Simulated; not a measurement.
The numbers below are computed, except where a source is named.
The dubnium ion Db10+, 95 electrons, occupied as [Rn] 5f9. Level of theory: scalar-relativistic Kohn-Sham, PBE, spin-polarised, spherical densities, point nucleus; open shells are filled with parallel spins first (spin-orbit coupling, left out, can overturn this in heavy ions) (a radial shooting solver on a logarithmic mesh with Libxc functionals).

Unscreened Slater integrals over Kohn-Sham orbitals (eV). They are taken over the spin-up orbitals.

integral    value
F0(6p,6p)  20.062
F2(6p,6p)  11.095
F0(6p,5f)  23.108
F2(6p,5f)  9.8370
G2(6p,5f)  4.8467
G4(6p,5f)  3.9136
F0(6p,6s)  21.562
G1(6p,6s)  13.270
F0(5f,5f)  30.638
F2(5f,5f)  15.769
F4(5f,5f)  10.554
F6(5f,5f)  7.8560
F0(5f,6s)  26.106
G3(5f,6s)  7.0261
F0(6s,6s)  23.711

Derived for the open shells (J is the average intra-shell exchange parameter used in DFT+U). 5f: F4/F2 = 0.669, F6/F2 = 0.498, J = (286 F2 + 195 F4 + 250 F6)/6435 = 1.326 eV.

Run time: the calculation behind this took 0.36 s of wall time on one thread (processor not recorded).
